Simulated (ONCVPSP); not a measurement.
# Tm ONCV: all-electron and pseudo phase curves

- Element: Tm (Z = 69)
- Generator: ONCVPSP 4.0.1
- Type: optimised norm-conserving Vanderbilt (ONCV)
- Functional: LDA (Perdew-Wang 92)
- Relativity: scalar-relativistic
- Frozen core: [Kr] 4d10
- Valence charge: 23
- Reference configuration: 4f13 5s2 5p6 6s2
- Partial waves: 5s+6s: rc 1.70 bohr, ncon 4, nbas 9, qcut 7.1 1/bohr, 2 projectors; 5p: rc 2.45 bohr, ncon 3, nbas 6, qcut 5.6 1/bohr, 3 projectors, debl 3.6 Ha; d scattering state at 0.17 Ha: rc 2.60 bohr, ncon 5, nbas 10, qcut 4.4 1/bohr, 2 projectors, debl 2.7 Ha; 4f: rc 0.90 bohr, ncon 3, nbas 8, qcut 20.9 1/bohr, 3 projectors, debl 0.9 Ha
- Local potential: polynomial inside 0.65 bohr (lpopt 5, dvloc0 0 Ha)
- Core correction: polynomial model core, fcfact 0.45

In the d channel the program set the typed energies aside and used 0.050, 2.750 Ha.

The phase is arctan(r·R′/R) of the radial function R(r), unwrapped; energies in Ha, scanned from -3 to 5 Ha. A pole is an energy at which the radial function vanishes at the test radius. The pseudo phase is shifted by a multiple of π to meet the all-electron one at the reference energy, and phase errors are pseudo minus all-electron; the curves can meet again beyond the range given. Levels narrower than the energy grid can be missing from the lists of poles.

For each channel, where are the poles, and over which energies does the pseudopotential scatter like the atom?

| channel | radius (bohr) | reference energy (Ha) | poles, all-electron | poles, pseudo | unbroken range about the reference energy with phases within 0.05 rad | phase error 1 Ha above the reference energy (rad) |
| --- | --- | --- | --- | --- | --- | --- |
| s | 1.73 | -0.15 | -1.19 | -1.19 | the whole range | -0.000 |
| p | 2.49 | -0.99 | -0.83, 3.00 | -0.83, 3.00 | the whole range | -0.000 |
| d | 2.64 | 0.05 | 0.53, 3.85 | 0.53, 3.87 | the whole range | +0.001 |
| f | 0.91 | -0.12 | 2.16 | 2.16 | the whole range | -0.000 |

Note: ghosts flagged at negative energy: s at -805.4 eV, p at -98.4 eV, d at -202.6 eV; GHOST(+) flagged for s at 229.5 eV. A true bound ghost makes a file unfit for plane-wave use.

Phases in the p channel:

```json
{"E (Ha)": "-2.98", "all-electron": "1.348", "pseudo": "1.349"}
{"E (Ha)": "-2.76", "all-electron": "1.334", "pseudo": "1.334"}
{"E (Ha)": "-2.54", "all-electron": "1.316", "pseudo": "1.316"}
{"E (Ha)": "-2.32", "all-electron": "1.293", "pseudo": "1.293"}
{"E (Ha)": "-2.10", "all-electron": "1.262", "pseudo": "1.262"}
{"E (Ha)": "-1.88", "all-electron": "1.216", "pseudo": "1.216"}
{"E (Ha)": "-1.66", "all-electron": "1.138", "pseudo": "1.138"}
{"E (Ha)": "-1.44", "all-electron": "0.957", "pseudo": "0.957"}
{"E (Ha)": "-1.22", "all-electron": "0.142", "pseudo": "0.141"}
{"E (Ha)": "-1.00", "all-electron": "-1.304", "pseudo": "-1.304"}
{"E (Ha)": "-0.78", "all-electron": "-1.612", "pseudo": "-1.612"}
{"E (Ha)": "-0.56", "all-electron": "-1.740", "pseudo": "-1.740"}
{"E (Ha)": "-0.34", "all-electron": "-1.837", "pseudo": "-1.837"}
{"E (Ha)": "-0.12", "all-electron": "-1.940", "pseudo": "-1.940"}
{"E (Ha)": "0.10", "all-electron": "-2.083", "pseudo": "-2.083"}
{"E (Ha)": "0.32", "all-electron": "-2.324", "pseudo": "-2.325"}
{"E (Ha)": "0.54", "all-electron": "-2.789", "pseudo": "-2.791"}
{"E (Ha)": "0.76", "all-electron": "-3.487", "pseudo": "-3.489"}
{"E (Ha)": "0.98", "all-electron": "-3.998", "pseudo": "-4.000"}
{"E (Ha)": "1.20", "all-electron": "-4.260", "pseudo": "-4.260"}
{"E (Ha)": "1.42", "all-electron": "-4.402", "pseudo": "-4.403"}
{"E (Ha)": "1.64", "all-electron": "-4.491", "pseudo": "-4.491"}
{"E (Ha)": "1.86", "all-electron": "-4.551", "pseudo": "-4.551"}
{"E (Ha)": "2.08", "all-electron": "-4.596", "pseudo": "-4.596"}
{"E (Ha)": "2.30", "all-electron": "-4.631", "pseudo": "-4.631"}
{"E (Ha)": "2.52", "all-electron": "-4.660", "pseudo": "-4.660"}
{"E (Ha)": "2.74", "all-electron": "-4.686", "pseudo": "-4.686"}
{"E (Ha)": "2.96", "all-electron": "-4.708", "pseudo": "-4.708"}
{"E (Ha)": "3.18", "all-electron": "-4.730", "pseudo": "-4.730"}
{"E (Ha)": "3.40", "all-electron": "-4.752", "pseudo": "-4.752"}
{"E (Ha)": "3.62", "all-electron": "-4.774", "pseudo": "-4.774"}
{"E (Ha)": "3.84", "all-electron": "-4.798", "pseudo": "-4.798"}
{"E (Ha)": "4.06", "all-electron": "-4.826", "pseudo": "-4.826"}
{"E (Ha)": "4.28", "all-electron": "-4.860", "pseudo": "-4.861"}
{"E (Ha)": "4.50", "all-electron": "-4.905", "pseudo": "-4.906"}
{"E (Ha)": "4.72", "all-electron": "-4.970", "pseudo": "-4.971"}
{"E (Ha)": "4.94", "all-electron": "-5.077", "pseudo": "-5.077"}
```

The ONCVPSP run behind this needed 8.8 s on one thread (processor not recorded).
